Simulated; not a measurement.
Reactions of ClH$_{7}$OSi$_{3}$ (`[SiH3]O[SiH]([SiH3])Cl`).

Calculated with an electronic-structure code (gas phase, PBE0-D4/def2-TZVP geometries, no zero-point term in ΔE). CCSD(T)/CBS adds triple-zeta CCSD(T) − MP2 to the extrapolated MP2 energy (def2 sets, frozen cores). This one scheme is used for every species, atoms too. For atomizations the MP2-based limit and the directly extrapolated one differ by several kJ/mol either way, and by 10 to 25 for some Ge, Se and Sn compounds, so smaller differences from it don't rank the levels. Functionals use def2-TZVPP. No spin–orbit coupling; open shells (•) take unrestricted orbitals. Spin–orbit coupling would lower the free atoms: a little for Cl, O, Si. def2 core potentials past Kr. Bonds to As, Ge, Mg, Nb are less sure, by a few kJ/mol each and by 10 to 20 or more in all where they break to atoms, as the def2 sets lack core-valence functions. Scalar relativity is left out up to krypton. One conformer a species, not always the lowest.

```csv
reaction,PBE-D4 (kcal/mol),PBE0-D4 (kcal/mol)
`[SiH3]O[SiH]([SiH3])Cl` → `[SiH3]Cl` + `[SiH]O[SiH3]`,51.2,53.5
`[SiH3]O[SiH]([SiH3])Cl` + `BO` → `BO[SiH]([SiH3])Cl` + `O[SiH3]`,7.2,7.2
`[SiH3]O[SiH]([SiH3])Cl` + `[OH][Mg][O][SiH3]` → `[SiH3][O][Mg][O][SiH3]` + `O[SiH]([SiH3])Cl`,-4.1,-4.1
`[SiH3]O[SiH]([SiH3])Cl` → Cl• + 7 H• + O• + 3 Si•,915.4,911.1
`[SiH3]O[SiH]([SiH3])Cl` + `[SiH3]C[AsH2]` → `[SiH3]C[AsH][SiH3]` + `O[SiH]([SiH3])Cl`,13.8,15.3
`[SiH3]O[SiH]([SiH3])Cl` + `[NH2][Nb](=[O])([F])[Cl]` → `N[SiH]([SiH3])O[SiH3]` + `[O]=[Nb]([F])([Cl])[Cl]`,-1.8,-1.9
`[SiH3]O[SiH]([SiH3])Cl` + `[BH2][GeH2][CH3]` → `[BH2][GeH]([CH3])[SiH3]` + `O[SiH]([SiH3])Cl`,13.0,15.2
`[SiH3]O[SiH]([SiH3])Cl` + CH₃NH₂ → `CN[SiH]([SiH3])Cl` + `O[SiH3]`,10.4,11.2
`[SiH3]O[SiH]([SiH3])Cl` + BH₃ → `B[SiH]([SiH3])O[SiH3]` + HCl,25.3,27.2
```

(1) Give the CCSD(T)/CBS values in the same order. (Estimate.)

Largest T1 diagnostic: 0.022, for `[NH2][Nb](=[O])([F])[Cl]`.

## Answers

(1) Computed: 49.3, 6.8, -5.1, 929.2, 18.2, -1.6, 18.8, 12.3, 29.5 kcal/mol.

Wall-clock times of runs on species here (2 to 14 atoms): PBE-D4/def2-TZVPP single point (21 runs), 0.25 to 4.1 s each on 2 to 4 threads, plus one NVIDIA H100 GPU for one of the runs; CCSD(T)/def2-TZVPP single point (21 runs), 0.25 s to 11 min each on 2 to 4 threads, plus one NVIDIA H100 GPU for one of the runs. They ran on various AMD EPYC, Arm Neoverse and Intel Xeon processors (where recorded). Some hosts and some GPUs were shared with other jobs. The program was a development build.
